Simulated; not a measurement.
Problem. Coulomb parameter of the 5f shell of the fermium ion Fm2+ in the model configuration [Rn] 5f10.5 7p1.5, as a second difference U = [E(n + 0.25) + E(n - 0.25) - 2 E(n)] / (0.25)^2 with all orbitals relaxed. "Bare": the charge of the atom changes with n. "Screened": the 7p shell takes up the change at fixed total charge, which measures U(5f,5f) + U(7p,7p) - 2 U(5f,7p). Calculated with a radial shooting solver on a logarithmic mesh with Libxc functionals: scalar-relativistic Kohn-Sham, LDA (Slater exchange, Perdew-Wang correlation), spin-unpolarised, spherical densities, point nucleus. Estimate both.

Solution. U(bare) = 15.244 eV, U(screened by 7p) = 6.509 eV, against the Slater integral F0(5f,5f) = 23.676 eV with frozen orbitals.

Cost: 5 timed runs behind this needed 0.2 s of wall time each, on one thread (processor not recorded).
